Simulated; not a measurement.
Isolated molecules relaxed with PBE0-D4/def2-TZVP; ΔE leaves out vibrations. CCSD(T)/CBS is the MP2 limit (def2-TZVPP, def2-QZVPP) plus CCSD(T) − MP2 in def2-TZVPP, frozen cores. This one scheme is used for every species. Functionals use def2-TZVPP. For Ga outer-core shells are correlated without core-valence functions, which leaves a few kJ/mol of doubt a bond. Scalar relativity is left out up to krypton. Each species was taken in one conformer, which may not be the lowest.

Consider the formal exchange of groups at a C–B bond: `N=CB(F)S` + `[OH][GaH2]` → `N=[CH][GaH][OH]` + `FBS`.

Task: Is it downhill or uphill in electronic energy at CCSD(T)/CBS, and by how much? (An estimate is asked.)

Result: The calculation gave: Uphill: ΔE = +5.1 kcal/mol.

Task: What do these levels give: BLYP-D4, ωB97X-V, PBE-QIDH, PBE, PBE0, r2SCANh, CAM-B3LYP, CCSD/def2-SVP, MP2/def2-TZVPP, CCSD/def2-TZVPP, HF/def2-QZVPP, CCSD/CBS(def2)? (An estimate is asked.)

Result: the program gave: BLYP-D4 5.5, ωB97X-V 6.2, PBE-QIDH 6.3, PBE 6.0, PBE0 6.5, r2SCANh 6.8, CAM-B3LYP 6.4, CCSD/def2-SVP 7.9, MP2/def2-TZVPP 5.2, CCSD/def2-TZVPP 5.5, HF/def2-QZVPP 6.4, CCSD/CBS(def2) 5.2 kcal/mol.

Largest T1 diagnostic among the species: 0.015.

In def2-TZVPP, CCSD(T) changes the Hartree–Fock value by −0.8 kcal/mol (the triples alone add −0.0 kcal/mol) and MP2 changes it by −1.0 kcal/mol. At CCSD(T), def2-SVP lies +2.8 kcal/mol from the extrapolated value and def2-TZVPP +0.3 kcal/mol. Leaving LDA and LC-ωPBE aside and taking each functional with its dispersion term where it has one, the values, not all of them listed here, spread over 4.1 kcal/mol, from BLYP-D4 to B97M-V. LDA lies +2.1 kcal/mol from PBE without D4.

Wall times of runs on species here (5 to 8 atoms): BLYP-D4/def2-TZVPP single point (4 runs), 0.55 to 2.5 s each on 2 threads; LC-wPBE/def2-TZVPP single point (3 runs), 1.6 to 3.2 s each on 2 threads; MP2/def2-QZVPP single point (2 runs), 22 to 27 s each on 2 threads; CCSD(T)/def2-QZVPP single point (2 runs), 4.3 s to 3.1 min each on 2 threads, plus one NVIDIA H100 GPU for one of the runs. They ran on Arm Neoverse V1 or Intel Xeon Platinum 8559C (where recorded). Some hosts and some GPUs were shared, so the times are rough. The program was a development build.
